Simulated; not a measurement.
Ionisation ladder of praseodymium, from Pr XLV to Pr LIX. Each ion is in the ground configuration listed by NIST, and IE = E(next ion) - E(this ion), with E = 0 for the bare nucleus. All-electron calculation, Dirac Kohn-Sham, PBE, spin-unpolarised, spherical densities, finite nucleus; open shells fill j = l - 1/2 first; Fermi nuclear charge, rms radius 4.8919 fm. Program: a radial shooting solver on a logarithmic mesh with Libxc functionals.

| species | configuration | IE, Delta-SCF (eV) | -e(HOMO) (eV) | HOMO | <r> HOMO (bohr) | IE, NIST (eV) | kind | error (eV) |
|---|---|---|---|---|---|---|---|---|
| Pr XLV | [Ne] 3s2 3p3 | 3515.8 | 3468.5 | 3p3/2 | 0.243 | 3512 | theory | +3.8 |
| Pr XLVI | [Ne] 3s2 3p2 | 3739.7 | 3690.4 | 3p1/2 | 0.232 | 3729 | theory | +10.7 |
| Pr XLVII | [Ne] 3s2 3p1 | 3838.4 | 3789.0 | 3p1/2 | 0.231 | 3832 | theory | +6.4 |
| Pr XLVIII | [Ne] 3s2 | 4046.1 | 4000.2 | 3s1/2 | 0.243 | 4030 | theory | +16.1 |
| Pr XLIX | [Ne] 3s1 | 4138.2 | 4092.0 | 3s1/2 | 0.242 | 4130 | theory | +8.2 |
| Pr L | [Ne] | 9394.5 | 9265.4 | 2p3/2 | 0.0902 | 9378 | theory | +16.5 |
| Pr LI | [He] 2s2 2p5 | 9654.1 | 9524.0 | 2p3/2 | 0.0895 | 9632 | theory | +22.1 |
| Pr LII | [He] 2s2 2p4 | 9915.5 | 9784.5 | 2p3/2 | 0.0889 | 9913 | theory | +2.5 |
| Pr LIII | [He] 2s2 2p3 | 10178.4 | 10046.7 | 2p3/2 | 0.0882 | 10175 | theory | +3.4 |
| Pr LIV | [He] 2s2 2p2 | 10989.2 | 10847.7 | 2p1/2 | 0.0819 | 10959 | theory | +30.2 |
| Pr LV | [He] 2s2 2p1 | 11272.4 | 11130.8 | 2p1/2 | 0.0812 | 11262 | theory | +10.4 |
| Pr LVI | [He] 2s2 | 11681.1 | 11567.1 | 2s1/2 | 0.0972 | 11641 | theory | +40.1 |
| Pr LVII | [He] 2s1 | 11903.0 | 11793.9 | 2s1/2 | 0.0968 | 11895.9 | theory | +7.1 |
| Pr LVIII | [He] | 48787 | 48307 | 1s1/2 | 0.0240 | 48571.7 | theory | +215.6 |
| Pr LIX | 1s1 | 49685 | 49260 | 1s1/2 | 0.0238 | 49722.4 | theory | -37.7 |

Reference values: NIST Atomic Spectra Database (exp. = measured, semi-emp. = semi-empirical, theory = theoretical value adopted there). The ionisation energy per charge of the ion left behind rises most, in proportion, at Pr LVIII ([He]), from 208.83 to 841.16 eV. Spin polarisation and multiplet splitting are left out, so open shells lie too high by an amount that depends on their filling.

Beside tabulated values, note that spin-unpolarised runs miss the spin-polarisation part of the exchange energy of open shells.

Timing: 15 timed runs behind this needed 0.02 to 0.06 s of wall time each (median 0.04 s), on one thread (processor not recorded).
